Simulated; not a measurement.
The numbers below are computed, except where a source is named.
All-electron atom: Fr2+ in [Hg] 6p5 (the NIST ground configuration).

Level of theory: non-relativistic Kohn-Sham, PBE, spin-polarised, spherical densities, point nucleus; open shells are filled with parallel spins first (spin-orbit coupling, left out, can overturn this in heavy ions); relativity is left out, which matters for an element this heavy (a radial shooting solver on a logarithmic mesh with Libxc functionals).

Energy parts (hartree):
| part | energy |
|---|---|
| total | -22478.7506 |
| kinetic | 22473.9361 |
| electron-nucleus | -53343.9660 |
| Hartree | 8789.0294 |
| exchange-correlation | -397.7501 |

Orbitals (lengths in bohr, moments of r in powers of bohr; <r^-3> diverges for s and p1/2):
orbital  occ.  eigenvalue (hartree)   <1/r>      <r>       <r^4>  <r^-3>
1s up       1             -3285.920   86.44  0.01739   4.108e-07       -
1s down     1             -3285.920   86.44  0.01739   4.108e-07       -
2s up       1             -562.5776   20.44  0.07294  0.00006495       -
2s down     1             -562.5772   20.44  0.07294  0.00006495       -
2p up       3             -543.1086   20.49  0.06155  0.00004041   23610
2p down     3             -543.1078   20.49  0.06155  0.00004041   23610
3s up       1             -138.5918   8.002   0.1825    0.002132       -
3s down     1             -138.5913   8.002   0.1825    0.002132       -
3p up       3             -129.1979   7.963   0.1733    0.001862    5271
3p down     3             -129.1973   7.963   0.1733    0.001862    5271
3d up       5             -111.6571   7.907   0.1506    0.001206   952.2
3d down     5             -111.6564   7.907   0.1506    0.001206   952.2
4s up       1             -33.47995   3.575   0.3940     0.04343       -
4s down     1             -33.47892   3.575   0.3940     0.04343       -
4p up       3             -29.24698   3.495   0.3948     0.04542    1315
4p down     3             -29.24586   3.495   0.3948     0.04542    1315
4d up       5             -21.39033   3.333   0.3944     0.04939   215.2
4d down     5             -21.38914   3.333   0.3944     0.04939   215.2
4f up       7             -10.61016   3.064   0.3897     0.05826   52.63
4f down     7             -10.60892   3.064   0.3897     0.05824   52.63
5s up       1              -7.08352   1.600   0.8395      0.8740       -
5s down     1              -7.08073   1.600   0.8395      0.8732       -
5p up       3              -5.54331   1.505   0.8849       1.113   282.5
5p down     3              -5.54042   1.505   0.8847       1.111   282.5
5d up       5              -2.92533   1.284    1.021       2.174   36.04
5d down     5              -2.92090   1.285    1.019       2.155   36.11
6s up       1              -1.37739  0.6578    1.942       25.36       -
6s down     1              -1.35215  0.6593    1.941       25.44       -
6p up       3              -0.98597  0.5756    2.203       43.43   40.67
6p down     2              -0.96013  0.5748    2.209       44.31   40.67

The highest occupied level is 6p down at -26.126 eV. The density falls to 0.001 e/bohr^3 at r = 4.05 bohr. Spin moment in Bohr magnetons: 1. The spin density at the nucleus is -0.4599 e/bohr^3 (1s -0.0707, 2s 0.0109, 3s 0.0187, 4s -0.0009, 5s 0.0574, 6s -0.4753). The electron density at the nucleus is 4.743e+05 e/bohr^3. Virial ratio -V/T = 2.00021.

Run time: the run behind this took 0.26 s of wall time on one thread (processor not recorded).
